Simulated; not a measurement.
The same path of CH$_{6}$SSeSi (10 atoms, charge 0, multiplicity 1) was run 3 times with different band settings. Lost on the way: Si3–H8. Made: Se2–H8.

These are results of an electronic-structure code, RKS B3LYP-D4/def2-SVP, not measurements.

Relaxed end points:

```xyz
10
Properties=species:S:1:pos:R:3
C -1.232 1.158 -0.584
Se -0.507 0.869 1.233
Si 0.541 -1.115 0.803
S 1.919 -0.989 -0.860
H -0.435 1.018 -1.325
H -1.596 2.194 -0.614
H -2.063 0.467 -0.778
H -0.399 -2.188 0.375
H 1.208 -1.485 2.082
H 2.648 0.021 -0.329
```

```xyz
10
Properties=species:S:1:pos:R:3
C -1.234 0.895 -0.634
Se -0.482 0.368 1.103
Si 0.785 -1.778 0.122
S 2.223 -0.439 -0.933
H -0.360 1.146 -1.250
H -1.887 1.767 -0.506
H -1.770 0.045 -1.073
H -1.735 -0.221 1.629
H 1.533 -1.809 1.456
H 3.010 -0.025 0.089
```

Common settings: movable images 9; climbing image yes; start path through a guess of the saddle point; force threshold 0.05 eV/Å; end points relaxed.

| run | spring | optimiser | iteration limit |
| --- | --- | --- | --- |
| 1 | 5.0 eV/Å² | quadratic models (default) | 39 |
| 2 | 2.0 to 10.0 eV/Å², energy-weighted | quadratic models (default) | 46 |
| 3 | 5.0 eV/Å² | fire | 48 |

Problem. What does each run give, and how far can it be trusted?

Solution. Run 1: converged after 20 iterations, highest image 2.316 eV above the first end. A vibrational analysis at the climbing image gives one clearly imaginary mode, 723i cm⁻¹, and a faint second one (25i cm⁻¹) that may be numerical noise or a soft torsion: probably a first-order saddle point.
Run 2: converged after 13 iterations, highest image 2.318 eV above the first end. Neighbouring images differ by up to 1.7 eV, so the band resolves the path poorly. Another band between the same ends (9 images) ends at a top of the same energy, where a vibrational analysis finds 1 clearly imaginary mode.
Run 3: not converged after 48 iterations, highest image 2.339 eV above the first end. The band didn't meet its force threshold, so its energies are provisional: the largest band force was still 0.15 eV/Å, and over the last iterations the top stayed at 2.34 eV.
The orbitals stay closed-shell, which can raise the energy where a bond breaks towards radicals; this wasn't checked here.

Timing: 6 timed runs behind this (1 unconverged or failed) lasted 34 s to 21 min of wall time each (median 3.8 min), on 2 threads of Intel Xeon Platinum 8488C (Sapphire Rapids). Among them: B3LYP-D4/def2-SVP relaxation (2 runs, 10 atoms), 34 to 44 s each; B3LYP-D4/def2-SVP vibrational analysis, 1.9 min; B3LYP-D4/def2-SVP path search (2 runs, 10 atoms), 5.6 to 7.6 min each. Launch command: `dft run input.yaml --threads 2 --pin off --max-ram 3072MiB --backend cpu --events-out ev --progress --plain --runs-dir out`. This isn't a like-for-like benchmark. The hosts were shared, so the times are rough. The program was a development build.
